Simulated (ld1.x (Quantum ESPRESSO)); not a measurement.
Plane-wave convergence, RRKJ potential for Rn (Z = 86)

```json
{
 "Element": "radon (Rn)",
 "Generator": "ld1.x (Quantum ESPRESSO) 7.5",
 "Type": "norm-conserving RRKJ (Kleinman–Bylander form)",
 "Functional": "PBEsol",
 "Relativity": "scalar-relativistic",
 "Frozen core": "[Xe] 4f14 5d10",
 "Valence charge": "8",
 "Reference configuration": "6s2 6p6",
 "Partial waves": "6p (bound): rc 1.60 bohr; 6s (bound): rc 1.35 bohr",
 "Local potential": "the s channel",
 "Core correction": "Bessel-smoothed model core inside 0.75 bohr",
 "rho0": "0.001"
}
```

The pseudo-atom Hamiltonian at the reference potential is diagonalised in spherical Bessel functions j_l(qr) that vanish at 20 bohr, with q² up to the cutoff. All-electron valence levels (Ry): 6p -0.5687, 6s -1.6126.

How do the lowest levels (Ry) of each channel move with the cutoff, and are there ghosts?

```tsv
cutoff (Ry)	p #1	s #1	d #1	f #1	f #2	Σ f·Δε (mRy)
8	-0.0689	-1.3263	0.0248	0.1161	0.2433	3572.0
15	-0.3062	-1.3993	0.0206	0.1161	0.2433	2002.3
21	-0.4083	-1.4275	0.0078	0.1161	0.2433	1333.4
30	-0.5141	-1.5189	-0.0004	0.1161	0.2433	515.4
45	-0.5662	-1.6011	-0.0017	0.1161	0.2433	38.5
60	-0.5683	-1.6038	-0.0046	0.1161	0.2433	20.6
80	-0.5687	-1.6076	-0.0058	0.1161	0.2433	10.6
100	-0.5687	-1.6081	-0.0059	0.1161	0.2433	9.4
140	-0.5688	-1.6112	-0.0064	0.1161	0.2433	3.0
200	-0.5688	-1.6123	-0.0066	0.1161	0.2433	0.6
260	-0.5688	-1.6124	-0.0066	0.1161	0.2433	0.3
400	-0.5688	-1.6126	-0.0066	0.1161	0.2433	0.0
```

Result: no extra level below or beside the all-electron valence levels (p, s, d, f tested); 10 mRy is reached at 100 Ry and 1 mRy at 200 Ry.

Cost: the run behind this needed 2 s (wall time) on one thread (processor not recorded).
